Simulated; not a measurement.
The numbers below are computed, except where a source is named.
Sg II, configuration [Rn] 5f14 6d3 7s2.

Code: a radial shooting solver on a logarithmic mesh with Libxc functionals. Model: scalar-relativistic Kohn-Sham, PBEsol, spin-polarised, spherical densities, point nucleus; open shells are filled with parallel spins first (spin-orbit coupling, left out, can overturn this in heavy ions).

Energy parts (eV):
part                       energy
total                 -1102735.83
kinetic                1411968.93
electron-nucleus      -2896685.66
Hartree                 398470.09
exchange-correlation    -16489.19

Orbitals (lengths in bohr, moments of r in powers of bohr; <r^-3> diverges for s and p1/2):
[
 {"orbital": "1s down", "occ.": "1", "eigenvalue (eV)": "-166491.6", "<r^2>": "0.0001686", "<r^-3>": "-"},
 {"orbital": "1s up", "occ.": "1", "eigenvalue (eV)": "-166491.6", "<r^2>": "0.0001686", "<r^-3>": "-"},
 {"orbital": "2s up", "occ.": "1", "eigenvalue (eV)": "-33010.62", "<r^2>": "0.002474", "<r^-3>": "-"},
 {"orbital": "2s down", "occ.": "1", "eigenvalue (eV)": "-33010.56", "<r^2>": "0.002474", "<r^-3>": "-"},
 {"orbital": "2p up", "occ.": "3", "eigenvalue (eV)": "-25603.78", "<r^2>": "0.002456", "<r^-3>": "89390"},
 {"orbital": "2p down", "occ.": "3", "eigenvalue (eV)": "-25603.72", "<r^2>": "0.002456", "<r^-3>": "89390"},
 {"orbital": "3s up", "occ.": "1", "eigenvalue (eV)": "-8705.154", "<r^2>": "0.01600", "<r^-3>": "-"},
 {"orbital": "3s down", "occ.": "1", "eigenvalue (eV)": "-8705.134", "<r^2>": "0.01600", "<r^-3>": "-"},
 {"orbital": "3p up", "occ.": "3", "eigenvalue (eV)": "-6714.752", "<r^2>": "0.01854", "<r^-3>": "22970"},
 {"orbital": "3p down", "occ.": "3", "eigenvalue (eV)": "-6714.732", "<r^2>": "0.01854", "<r^-3>": "22970"},
 {"orbital": "3d up", "occ.": "5", "eigenvalue (eV)": "-5387.480", "<r^2>": "0.01570", "<r^-3>": "2178"},
 {"orbital": "3d down", "occ.": "5", "eigenvalue (eV)": "-5387.439", "<r^2>": "0.01570", "<r^-3>": "2178"},
 {"orbital": "4s up", "occ.": "1", "eigenvalue (eV)": "-2407.796", "<r^2>": "0.07193", "<r^-3>": "-"},
 {"orbital": "4s down", "occ.": "1", "eigenvalue (eV)": "-2407.746", "<r^2>": "0.07193", "<r^-3>": "-"},
 {"orbital": "4p up", "occ.": "3", "eigenvalue (eV)": "-1763.490", "<r^2>": "0.08879", "<r^-3>": "6497"},
 {"orbital": "4p down", "occ.": "3", "eigenvalue (eV)": "-1763.444", "<r^2>": "0.08879", "<r^-3>": "6496"},
 {"orbital": "4d up", "occ.": "5", "eigenvalue (eV)": "-1257.820", "<r^2>": "0.09575", "<r^-3>": "575.9"},
 {"orbital": "4d down", "occ.": "5", "eigenvalue (eV)": "-1257.766", "<r^2>": "0.09575", "<r^-3>": "575.9"},
 {"orbital": "4f up", "occ.": "7", "eigenvalue (eV)": "-766.6740", "<r^2>": "0.08823", "<r^-3>": "134.5"},
 {"orbital": "4f down", "occ.": "7", "eigenvalue (eV)": "-766.6235", "<r^2>": "0.08823", "<r^-3>": "134.5"},
 {"orbital": "5s up", "occ.": "1", "eigenvalue (eV)": "-591.2132", "<r^2>": "0.2846", "<r^-3>": "-"},
 {"orbital": "5s down", "occ.": "1", "eigenvalue (eV)": "-591.0965", "<r^2>": "0.2846", "<r^-3>": "-"},
 {"orbital": "5p up", "occ.": "3", "eigenvalue (eV)": "-380.8417", "<r^2>": "0.3768", "<r^-3>": "1770"},
 {"orbital": "5p down", "occ.": "3", "eigenvalue (eV)": "-380.7420", "<r^2>": "0.3768", "<r^-3>": "1769"},
 {"orbital": "5d up", "occ.": "5", "eigenvalue (eV)": "-202.1680", "<r^2>": "0.4969", "<r^-3>": "134.7"},
 {"orbital": "5d down", "occ.": "5", "eigenvalue (eV)": "-202.0669", "<r^2>": "0.4965", "<r^-3>": "134.7"},
 {"orbital": "6s up", "occ.": "1", "eigenvalue (eV)": "-100.7148", "<r^2>": "1.298", "<r^-3>": "-"},
 {"orbital": "6s down", "occ.": "1", "eigenvalue (eV)": "-100.0869", "<r^2>": "1.287", "<r^-3>": "-"},
 {"orbital": "6p up", "occ.": "3", "eigenvalue (eV)": "-49.8969", "<r^2>": "2.110", "<r^-3>": "292.9"},
 {"orbital": "6p down", "occ.": "3", "eigenvalue (eV)": "-48.6220", "<r^2>": "2.079", "<r^-3>": "300.0"},
 {"orbital": "5f up", "occ.": "7", "eigenvalue (eV)": "-38.8669", "<r^2>": "0.8880", "<r^-3>": "19.68"},
 {"orbital": "5f down", "occ.": "7", "eigenvalue (eV)": "-38.5413", "<r^2>": "0.8748", "<r^-3>": "19.85"},
 {"orbital": "7s up", "occ.": "1", "eigenvalue (eV)": "-14.9274", "<r^2>": "8.417", "<r^-3>": "-"},
 {"orbital": "7s down", "occ.": "1", "eigenvalue (eV)": "-13.3705", "<r^2>": "8.940", "<r^-3>": "-"},
 {"orbital": "6d up", "occ.": "3", "eigenvalue (eV)": "-12.5804", "<r^2>": "5.319", "<r^-3>": "10.32"},
 {"orbital": "6d down", "occ.": "0", "eigenvalue (eV)": "-10.8034", "<r^2>": "5.590", "<r^-3>": "10.25"}
]

The highest occupied level is 6d up at -12.580 eV. Spin moment in Bohr magnetons: 3. The density falls to 0.001 e/bohr^3 at r = 4.42 bohr. Summed over all electrons, <r^2> = 71.79 bohr^2, which gives a Langevin (diamagnetic) susceptibility term of -56.9 x 10^-6 cm^3/mol.

Time and hardware: the calculation behind this took 0.52 s of wall time on one thread (processor not recorded).
